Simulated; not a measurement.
Isolated molecules relaxed with PBE0-D4/def2-TZVP; ΔE leaves out vibrations. CBS: MP2 limit from def2 TZ/QZ plus the TZ coupled-cluster correction, frozen cores. This one scheme is used for every species. DFT in def2-TZVPP. def2 core potentials past Kr. For I outer-core shells are correlated without core-valence functions, which leaves a few kJ/mol of doubt a bond. One conformer a species, not always the lowest.

Consider the substitution at a C–N bond: `NC[SiH](Cl)I` + HCl → `ClC[SiH](Cl)I` + NH₃.

| level | ΔE (eV) |
| --- | --- |
| revPBE-D4 | -0.18 |
| r2SCAN-D4 | -0.19 |
| CAM-B3LYP-D4 | -0.14 |
| BLYP | -0.19 |
| r2SCAN0 | -0.17 |
| CAM-B3LYP | -0.13 |
| HF/def2-TZVPP | -0.13 |
| CCSD(T)/def2-TZVPP | -0.15 |

**Question.** What does CCSD(T)/CBS give? (Estimate.)

**Answer.** The program gave: -0.20 eV. The listed levels differ from it by 0.02, 0.01, 0.06, 0.01, 0.03, 0.07, 0.07, 0.05 eV.

Largest T1 diagnostic among the species: 0.009.

From BLYP to BHLYP (50 % exact exchange), in def2-TZVPP and without D4, ΔE moves by +0.04 eV. At CCSD(T), def2-SVP lies +0.23 eV from the extrapolated value and def2-TZVPP +0.05 eV.

CCSD(T)/CBS has its own doubt, a few kJ/mol and more with outer-core shells, so smaller differences from it don't rank the levels.

Wall-clock times of runs on species here (2 to 10 atoms): revPBE-D4/def2-TZVPP single point (4 runs), 0.2 to 3.9 s each; CCSD(T)/def2-TZVPP single point (4 runs), 0.25 s to 4.9 min each. They ran on 2 to 4 threads of AMD EPYC 7R13 or Arm Neoverse V2 (where recorded). Some hosts were shared with other jobs. The program was a development build.
